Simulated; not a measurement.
The numbers below are computed, except where a source is named.
The barium ion Ba3+, 53 electrons, occupied as [Kr] 4d10 5s2 5p5.

Code: a radial shooting solver on a logarithmic mesh with Libxc functionals. Model: scalar-relativistic Kohn-Sham, LDA (Slater exchange, Perdew-Wang correlation), spin-polarised, spherical densities, point nucleus; open shells are filled with parallel spins first (spin-orbit coupling, left out, can overturn this in heavy ions).

Energy parts (hartree):
| part | energy |
|---|---|
| total | -8127.3939 |
| kinetic | 8578.1194 |
| electron-nucleus | -19622.5086 |
| Hartree | 3107.4192 |
| exchange-correlation | -190.4238 |

Orbitals (lengths in bohr, moments of r in powers of bohr; <r^-3> diverges for s and p1/2; r(90%) holds 90 % of the orbital's charge):
orbital  occ.  eigenvalue (hartree)      <r^2>  <r^-3>  r(90%)
1s up       1             -1368.809  0.0008897       -  0.0461
1s down     1             -1368.806  0.0008897       -  0.0461
2s up       1             -217.2006    0.01423       -   0.170
2s down     1             -217.1992    0.01423       -   0.170
2p up       3             -194.9674    0.01130    7020   0.157
2p down     3             -194.9654    0.01130    7020   0.157
3s up       1             -46.58479    0.09767       -   0.429
3s down     1             -46.58268    0.09767       -   0.429
3p up       3             -39.45626    0.09766    1380   0.435
3p down     3             -39.45396    0.09766    1380   0.435
3d up       5             -29.07451    0.08399   189.8   0.418
3d down     5             -29.07235    0.08398   189.8   0.418
4s up       1              -9.88974     0.5128       -   0.970
4s down     1              -9.88533     0.5127       -   0.969
4p up       3              -7.58685     0.5827   290.8    1.04
4p down     3              -7.58204     0.5822   290.9    1.04
4d up       5              -4.24177     0.7431   32.13    1.21
4d down     5              -4.23526     0.7412   32.18    1.20
5s up       1              -2.14721      2.866       -    2.29
5s down     1              -2.12101      2.867       -    2.29
5p up       3              -1.56866      3.757   44.25    2.64
5p down     2              -1.54244      3.777   44.14    2.65

The highest occupied level is 5p down at -41.972 eV. Spin moment in Bohr magnetons: 1. The density falls to 0.001 e/bohr^3 at r = 3.55 bohr. For comparison, the ionisation energy in NIST's Atomic Spectra Database is 47.0 eV (semi-empirical). In exact Kohn-Sham theory the highest level is minus the ionisation energy, but local and semilocal functionals leave it too shallow, through self-interaction and a potential that decays too fast; potentials with the right tail come closer. Summed over all electrons, <r^2> = 38.22 bohr^2, which gives a Langevin (diamagnetic) susceptibility term of -30.3 x 10^-6 cm^3/mol.

Time and hardware: the calculation behind this took 0.17 s of wall time on one thread (processor not recorded).
